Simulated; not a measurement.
**Nudged elastic band run: BClFH$_{4}$N**

The input (input.yaml):

```yaml
crystal:
  periodic: [false, false, false]
  atoms:
    - { symbol: B, position_ang: [0.095764, -0.199064, -0.294959] }
    - { symbol: F, position_ang: [0.073923, -0.245258, 1.043782] }
    - { symbol: "N", position_ang: [1.31057, -0.325774, -0.949969] }
    - { symbol: H, position_ang: [2.177295, -0.44301, -0.465704] }
    - { symbol: H, position_ang: [1.39136, -0.28795, -1.944098] }
    - { symbol: H, position_ang: [-0.93843, -0.051347, -0.875997] }
    - { symbol: Cl, position_ang: [0.012035, 2.968419, 1.983759] }
    - { symbol: H, position_ang: [-0.060916, 1.698282, 2.054784] }
basis:
  gaussian: { orbitals: def2-SVP }
hamiltonian:
  xc: hf
neb:
  order_check: false
  images: 5
  f_tol: 0.05
  max_iterations: 60
  final_atoms:
    - { symbol: B, position_ang: [0.11826954, 0.54192378, -0.56177903] }
    - { symbol: F, position_ang: [-0.03409346, 0.00582021, 2.65276394] }
    - { symbol: "N", position_ang: [1.29971853, 0.005233, -1.02670361] }
    - { symbol: H, position_ang: [1.33647351, -0.89245395, -1.46358841] }
    - { symbol: H, position_ang: [2.18565458, 0.45669847, -0.92667827] }
    - { symbol: H, position_ang: [-0.93361822, -0.00271057, -0.67224485] }
    - { symbol: Cl, position_ang: [0.14907256, 2.15823162, 0.2411186] }
    - { symbol: H, position_ang: [-0.05987605, 0.84155544, 2.30870962] }
  initial_path:
    images:
      - { positions_ang: [[0.095764, -0.199064, -0.294959], [0.073923, -0.245258, 1.043782], [1.31057, -0.325774, -0.949969], [2.177295, -0.44301, -0.465704], [1.39136, -0.28795, -1.944098], [-0.93843, -0.051347, -0.875997], [0.012035, 2.968419, 1.983759], [-0.060916, 1.698282, 2.054784]] }
      - { positions_ang: [[0.06009603, -0.12857781, -0.19101279], [0.05265507, -0.14421065, 1.25789577], [1.31389385, -0.23240917, -0.89128933], [2.03777867, -0.62287285, -0.64577556], [1.52528792, 0.09187442, -1.65698316], [-0.97524813, -0.0260431, -0.77247942], [0.05799458, 2.67036102, 1.53585184], [-0.01085701, 1.50617614, 1.91539065]] }
      - { positions_ang: [[0.02442806, -0.05809162, -0.08706659], [0.03138714, -0.0431633, 1.47200954], [1.31721771, -0.13904434, -0.83260965], [1.89826234, -0.80273571, -0.82584713], [1.65921585, 0.47169884, -1.36986831], [-1.01206625, -0.0007392, -0.66896183], [0.10395416, 2.37230304, 1.08794467], [0.03920198, 1.31407029, 1.7759973]] }
      - { positions_ang: [[-0.01123991, 0.01239457, 0.01687962], [0.01011922, 0.05788405, 1.68612331], [1.32054156, -0.04567951, -0.77392998], [1.75874602, -0.98259856, -1.00591869], [1.79314377, 0.85152326, -1.08275347], [-1.04888438, 0.02456471, -0.56544425], [0.14991374, 2.07424505, 0.64003751], [0.08926097, 1.12196443, 1.63660395]] }
      - { positions_ang: [[0.03192991, 0.1889043, -0.1760066], [-0.00461834, 0.04052944, 2.00833685], [1.31360055, -0.02870867, -0.85818785], [1.61798851, -0.95255036, -1.15847526], [1.92398071, 0.719915, -1.0307284], [-1.01046233, 0.01547295, -0.60104445], [0.14963335, 2.10224058, 0.50706454], [0.03954863, 1.02849477, 1.86063918]] }
      - { positions_ang: [[0.07509973, 0.36541404, -0.36889282], [-0.0193559, 0.02317482, 2.3305504], [1.30665954, -0.01173784, -0.94244573], [1.47723101, -0.92250216, -1.31103183], [2.05481764, 0.58830673, -0.97870334], [-0.97204027, 0.00638119, -0.63664465], [0.14935296, 2.1302361, 0.37409157], [-0.01016371, 0.9350251, 2.0846744]] }
      - { positions_ang: [[0.11826954, 0.54192378, -0.56177903], [-0.03409346, 0.00582021, 2.65276394], [1.29971853, 0.005233, -1.02670361], [1.33647351, -0.89245395, -1.46358841], [2.18565458, 0.45669847, -0.92667827], [-0.93361822, -0.00271057, -0.67224485], [0.14907256, 2.15823162, 0.2411186], [-0.05987605, 0.84155544, 2.30870962]] }
```

Command:

```bash
$ dft run input.yaml --threads 1 --pin off --max-ram 2048MiB --backend cpu --events-out ev --progress --plain --runs-dir out
```

Output, in part (warnings, iteration lines, the closing report on the highest movable image, with atoms numbered from 0):

```
NEB end point (image 0): max|allowed force component| = 2.720e-2 eV/Å (the criterion of neb.relax_end_points is 1.000e-2)
NEB end point (image 6): max|allowed force component| = 2.575e-2 eV/Å (the criterion of neb.relax_end_points is 1.000e-2)
NEB iter   1: max|band force component| = 1.259e1 eV/Å  barrier→ = 4.3343 eV  barrier← = 3.7395 eV  Δτ_max = 0.1996 Å  (249 SCF iters)
NEB iter   2: max|band force component| = 2.282e0 eV/Å  barrier→ = 2.8836 eV  barrier← = 2.2888 eV  Δτ_max = 0.2000 Å  (165 SCF iters)
NEB iter   3: max|band force component| = 1.344e0 eV/Å  barrier→ = 2.7002 eV  barrier← = 2.1054 eV  Δτ_max = 0.1662 Å  (168 SCF iters)
NEB iter   4: max|band force component| = 1.678e0 eV/Å  barrier→ = 2.4429 eV  barrier← = 1.8481 eV  Δτ_max = 0.0815 Å  (162 SCF iters)
NEB iter   5: max|band force component| = 1.298e0 eV/Å  barrier→ = 2.3391 eV  barrier← = 1.7443 eV  Δτ_max = 0.0845 Å  (174 SCF iters)
NEB iter   6: max|band force component| = 1.657e0 eV/Å  barrier→ = 2.0690 eV  barrier← = 1.4742 eV  Δτ_max = 0.0426 Å  (170 SCF iters)
NEB iter   7: max|band force component| = 1.293e0 eV/Å  barrier→ = 1.9591 eV  barrier← = 1.3643 eV  Δτ_max = 0.0845 Å  (164 SCF iters)
NEB iter   8: max|band force component| = 5.397e-1 eV/Å  barrier→ = 1.8140 eV  barrier← = 1.2192 eV  Δτ_max = 0.0581 Å  (173 SCF iters)
NEB iter   9: max|band force component| = 1.290e0 eV/Å  barrier→ = 1.7602 eV  barrier← = 1.1654 eV  CI = image 4  Δτ_max = 0.1672 Å  (176 SCF iters)
NEB iter  10: max|band force component| = 1.391e0 eV/Å  barrier→ = 2.1035 eV  barrier← = 1.5087 eV  CI = image 4  Δτ_max = 0.1673 Å  (174 SCF iters)
NEB iter  11: max|band force component| = 1.160e0 eV/Å  barrier→ = 2.2843 eV  barrier← = 1.6895 eV  CI = image 4  Δτ_max = 0.1975 Å  (170 SCF iters)
NEB iter  12: max|band force component| = 1.044e0 eV/Å  barrier→ = 2.3919 eV  barrier← = 1.7971 eV  CI = image 4  Δτ_max = 0.1972 Å  (170 SCF iters)
NEB iter  13: max|band force component| = 1.138e0 eV/Å  barrier→ = 2.4551 eV  barrier← = 1.8603 eV  CI = image 4  Δτ_max = 0.1973 Å  (173 SCF iters)
NEB iter  14: max|band force component| = 1.453e0 eV/Å  barrier→ = 2.4578 eV  barrier← = 1.8630 eV  CI = image 4  Δτ_max = 0.0456 Å  (172 SCF iters)
NEB iter  15: max|band force component| = 7.425e-1 eV/Å  barrier→ = 2.3658 eV  barrier← = 1.7710 eV  CI = image 4  Δτ_max = 0.1979 Å  (176 SCF iters)
NEB iter  16: max|band force component| = 7.092e-1 eV/Å  barrier→ = 2.2942 eV  barrier← = 1.6994 eV  CI = image 4  Δτ_max = 0.1984 Å  (172 SCF iters)
NEB iter  17: max|band force component| = 7.715e-1 eV/Å  barrier→ = 2.2115 eV  barrier← = 1.6167 eV  CI = image 4  Δτ_max = 0.1982 Å  (172 SCF iters)
NEB iter  18: max|band force component| = 6.612e-1 eV/Å  barrier→ = 2.2100 eV  barrier← = 1.6152 eV  CI = image 4  Δτ_max = 0.1962 Å  (174 SCF iters)
NEB iter  19: max|band force component| = 4.447e-1 eV/Å  barrier→ = 2.2658 eV  barrier← = 1.6710 eV  CI = image 4  Δτ_max = 0.2000 Å  (170 SCF iters)
NEB iter  20: max|band force component| = 2.245e0 eV/Å  barrier→ = 2.2233 eV  barrier← = 1.6285 eV  CI = image 4  Δτ_max = 0.0969 Å  (175 SCF iters)
NEB iter  21: max|band force component| = 6.657e-1 eV/Å  barrier→ = 2.1952 eV  barrier← = 1.6004 eV  CI = image 4  Δτ_max = 0.1918 Å  (171 SCF iters)
NEB iter  22: max|band force component| = 2.197e0 eV/Å  barrier→ = 2.1778 eV  barrier← = 1.5830 eV  CI = image 4  Δτ_max = 0.0990 Å  (174 SCF iters)
NEB iter  23: max|band force component| = 5.240e-1 eV/Å  barrier→ = 2.1682 eV  barrier← = 1.5734 eV  CI = image 4  Δτ_max = 0.1022 Å  (177 SCF iters)
NEB iter  24: max|band force component| = 8.832e-1 eV/Å  barrier→ = 2.1571 eV  barrier← = 1.5623 eV  CI = image 4  Δτ_max = 0.0512 Å  (176 SCF iters)
NEB iter  25: max|band force component| = 2.910e-1 eV/Å  barrier→ = 2.1591 eV  barrier← = 1.5643 eV  CI = image 4  Δτ_max = 0.0973 Å  (177 SCF iters)
NEB iter  26: max|band force component| = 4.051e-1 eV/Å  barrier→ = 2.1560 eV  barrier← = 1.5612 eV  CI = image 4  Δτ_max = 0.0323 Å  (180 SCF iters)
NEB iter  27: max|band force component| = 3.286e-1 eV/Å  barrier→ = 2.1543 eV  barrier← = 1.5595 eV  CI = image 4  Δτ_max = 0.0459 Å  (169 SCF iters)
NEB iter  28: max|band force component| = 1.598e-1 eV/Å  barrier→ = 2.1539 eV  barrier← = 1.5591 eV  CI = image 4  Δτ_max = 0.0494 Å  (137 SCF iters)
NEB iter  29: max|band force component| = 7.281e-2 eV/Å  barrier→ = 2.1536 eV  barrier← = 1.5588 eV  CI = image 4  Δτ_max = 0.0130 Å  (146 SCF iters)
NEB iter  30: max|band force component| = 5.497e-2 eV/Å  barrier→ = 2.1535 eV  barrier← = 1.5587 eV  CI = image 4  Δτ_max = 0.0191 Å  (133 SCF iters)
NEB iter  31: max|band force component| = 6.507e-2 eV/Å  barrier→ = 2.1535 eV  barrier← = 1.5587 eV  CI = image 4  Δτ_max = 0.0095 Å  (136 SCF iters)
NEB iter  32: max|band force component| = 1.613e-2 eV/Å  barrier→ = 2.1535 eV  barrier← = 1.5587 eV  CI = image 4  Δτ_max = 0.0000 Å  (309 SCF iters)
Total energy: -17419.36738554 eV, -640.1499441474 hartree
Atom 0 at     0.083048     0.332985    -0.151396 Å, force     0.000874     0.001822    -0.003754 eV/Å
Atom 1 at    -0.091734    -0.236178     1.324806 Å, force    -0.001343     0.002001     0.006451 eV/Å
Atom 2 at     1.260064    -0.128660    -0.726948 Å, force    -0.000118     0.001402     0.000680 eV/Å
Atom 3 at     2.121601    -0.181974    -0.223166 Å, force    -0.000146    -0.000674    -0.002288 eV/Å
Atom 4 at     1.375080    -0.090222    -1.718294 Å, force     0.000820     0.000220     0.000925 eV/Å
Atom 5 at    -0.965050     0.449301    -0.685366 Å, force     0.000095    -0.001045     0.000399 eV/Å
Atom 6 at     0.286687     2.255365     1.033849 Å, force     0.000854     0.000541    -0.000501 eV/Å
Atom 7 at    -0.008095     0.713682     1.698114 Å, force    -0.001036    -0.004268    -0.001911 eV/Å
Dipole moment:     0.243514    -0.523368    -0.245969 e Å
```

The forces met the threshold. Neighbouring images differ by up to 1.4 eV, so the band resolves the path poorly. A vibrational analysis at the climbing image gives one clearly imaginary mode, 700i cm⁻¹: a first-order saddle point. The orbitals stay closed-shell, which can raise the energy where a bond breaks towards radicals; this wasn't checked here.

Final band (atoms are numbered from 1 in the order of the input):

```
image  path coordinate (Å)  energy (eV)  B1–F2 (Å)  Cl7–H8 (Å)  B1–Cl7 (Å)
    0                 0.00         0.00       1.34        1.27        3.90
    1                 0.55         0.01       1.34        1.27        3.59
    2                 1.11         0.12       1.34        1.28        3.13
    3                 1.66         0.76       1.38        1.32        2.63
    4                 2.22         2.15       1.59        1.70        2.27
    5                 3.81         1.47       2.40        2.34        1.84
    6                 5.40         0.59       3.26        2.46        1.81
```

The run took 2.2 min on 1 thread of Arm Neoverse V2, with other jobs on the host, peak memory 0.15 GiB.
